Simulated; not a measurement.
Reaction (cleavage of the B–Si bond): `B[SiH2][SiH3]` + `N=CO` → `BN=CO` + `[SiH3][SiH3]`

Isolated molecules relaxed with PBE0-D4/def2-TZVP; ΔE leaves out vibrations. CBS: MP2 limit from def2 TZ/QZ plus the TZ coupled-cluster correction, frozen cores. This one scheme is used for every species. DFT in def2-TZVPP. HSE06 is defined as in plane-wave codes. One conformer a species, not always the lowest.

(1) Is it downhill or uphill in electronic energy at CCSD(T)/CBS, and by how much? (Best estimate.)

(2) What do these levels give: r2SCAN-D4, r2SCAN0-D4, HSE06-D4, LC-ωPBE, CCSD(T)/def2-SVP, SCS-MP2/def2-QZVPP? (Estimate.)

Largest T1 diagnostic among the species: 0.015.

Answers

(1) The calculation gave: Downhill: ΔE = -118.7 kJ/mol.

(2) Computed: r2SCAN-D4 -127.3, r2SCAN0-D4 -125.0, HSE06-D4 -123.2, LC-ωPBE -123.4, CCSD(T)/def2-SVP -136.8, SCS-MP2/def2-QZVPP -124.3 kJ/mol.

At CCSD(T), def2-SVP lies −18.1 kJ/mol from the extrapolated value and def2-TZVPP −0.6 kJ/mol. From BLYP to BHLYP (50 % exact exchange), in def2-TZVPP and without D4, ΔE moves by +6.3 kJ/mol. Leaving LDA and LC-ωPBE aside and taking each functional with its dispersion term where it has one, the values, not all of them listed here, spread over 13.8 kJ/mol, from BLYP-D4 to ωB97X-V. LDA lies −14.3 kJ/mol from PBE without D4.

Wall-clock times of runs on species here (6 to 10 atoms): CCSD(T)/def2-SVP single point (4 runs), 0.55 to 3.4 s each; LC-wPBE/def2-TZVPP single point (3 runs), 0.9 to 3.3 s each; PBE0-D4/def2-TZVP relaxation (4 runs), 6 to 36 s each; CCSD(T)/def2-QZVPP single point, 9.2 min. They ran on 2 threads of various Arm Neoverse processors (where recorded). Some hosts were shared, so the times are rough. The program was a development build.
